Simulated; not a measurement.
Results of a calculation; reference values are marked as such.
No XV, 88 electrons, occupied as [Hg] 5f7 6p1. Level of theory: scalar-relativistic Kohn-Sham, PBE, spin-polarised, spherical densities, finite nucleus; open shells are filled with parallel spins first (spin-orbit coupling, left out, can overturn this in heavy ions); Fermi nuclear charge, rms radius 5.9 fm (estimated from 0.836 A^(1/3) + 0.57 fm) (a radial shooting solver on a logarithmic mesh with Libxc functionals).

Normalised radial functions P(r) = r R(r), r in bohr:

r	6s down	6p up	6p down
0.001535	0.1409	0.0090	0.0089
0.002346	0.1661	0.0173	0.0170
0.003585	0.1812	0.0326	0.0321
0.005477	0.1710	0.0600	0.0591
0.008437	0.1125	0.1063	0.1047
0.01289	-0.0085	0.1709	0.1683
0.0197	-0.1704	0.2353	0.2316
0.0301	-0.2649	0.2362	0.2325
0.046	-0.1179	0.0769	0.0756
0.07085	0.2572	-0.2307	-0.2271
0.1083	0.3027	-0.3057	-0.3008
0.1654	-0.3024	0.1794	0.1769
0.2528	-0.3588	0.4321	0.4250
0.3863	0.5996	-0.3610	-0.3566
0.595	0.1810	-0.4927	-0.4812
0.9093	-1.1276	0.7813	0.7722
1.389	-0.8209	1.0037	1.0074
2.123	-0.1278	0.2513	0.2632
3.244	-0.0028	0.0101	0.0113

6s down: eigenvalue -295.25 eV, 5 radial nodes at r = 0.0126, 0.0532, 0.137, 0.299, 0.627 bohr, <r> = 1.06 bohr, 90 % of the charge inside 1.48 bohr. 6p up: eigenvalue -246.70 eV, 4 radial nodes at r = 0.0517, 0.146, 0.330, 0.712 bohr, <r> = 1.21 bohr, 90 % of the charge inside 1.68 bohr. 6p down (empty): eigenvalue -240.96 eV, 4 radial nodes at r = 0.0517, 0.146, 0.330, 0.711 bohr, <r> = 1.22 bohr, 90 % of the charge inside 1.70 bohr.

Cost: the run behind this took 0.34 s of wall time on one thread (processor not recorded).
